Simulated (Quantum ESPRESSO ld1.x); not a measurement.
The numbers below are computed, except where a source is named.
Q: All-electron atom: Ac30+ in [Xe] 4f3 6s2 (not the ground configuration). Level of theory: Dirac Kohn-Sham, PW91, spin-unpolarised, spherical densities, point nucleus; open shells are shared between the two j in proportion to 2j + 1 (ld1.x of Quantum ESPRESSO 7.5). Some entries of the table are withheld. Estimate them.

| orbital | occ. | eigenvalue (hartree) | r(max) (bohr) | <1/r> (bohr^-1) |
|---|---|---|---|---|
| 1s1/2 | 2 | -3970.24 | 0.0086 | 116.0 |
| 2s1/2 | 2 | -767.081 | 0.051 | 29.10 |
| 2p1/2 | 2 | -740.126 | 0.037 | 29.00 |
| 2p3/2 | 4 | -620.767 | 0.045 | 21.92 |
| 3s1/2 | 2 | -223.478 | 0.143 | 10.65 |
| 3p1/2 | 2 | -211.392 | 0.133 | 10.54 |
| 3p3/2 | 4 | -183.930 | 0.150 | 8.687 |
| 3d3/2 | 4 | -164.753 | (1) | 8.574 |
| 3d5/2 | 6 | -159.098 | (2) | 8.188 |
| 4s1/2 | 2 | -83.6985 | 0.313 | 4.782 |
| 4p1/2 | 2 | -78.3295 | 0.308 | 4.684 |
| 4p3/2 | 4 | -70.3896 | 0.339 | 4.050 |
| 4d3/2 | 4 | -61.8961 | 0.324 | 3.906 |
| 4d5/2 | 6 | -60.3312 | 0.334 | 3.774 |
| 4f5/2 | 1.28571 | -49.7428 | 0.276 | (3) |
| 4f7/2 | 1.71429 | -49.2963 | 0.278 | (4) |
| 5s1/2 | 2 | -40.0895 | 0.604 | 2.449 |
| 5p1/2 | 2 | (5) | 0.609 | 2.380 |
| 5p3/2 | 4 | (6) | 0.659 | 2.138 |
| 5d3/2 | 0 | -31.2058 | 0.670 | 2.031 |
| 5d5/2 | 0 | -30.6722 | 0.686 | 1.982 |
| 6s1/2 | 2 | -23.4336 | 1.03 | 1.461 |
| 6p1/2 | 0 | -22.2563 | 1.06 | 1.421 |
| 6p3/2 | 0 | -21.0374 | 1.12 | 1.309 |

A: 
(1) 3d3/2 r(max) (bohr): 0.116
(2) 3d5/2 r(max) (bohr): 0.121
(3) 4f5/2 <1/r> (bohr^-1): 3.571
(4) 4f7/2 <1/r> (bohr^-1): 3.523
(5) 5p1/2 eigenvalue (hartree): -37.6957
(6) 5p3/2 eigenvalue (hartree): -34.9715

Cost: the run behind this took 1.6 s (wall time) on one thread (processor not recorded).
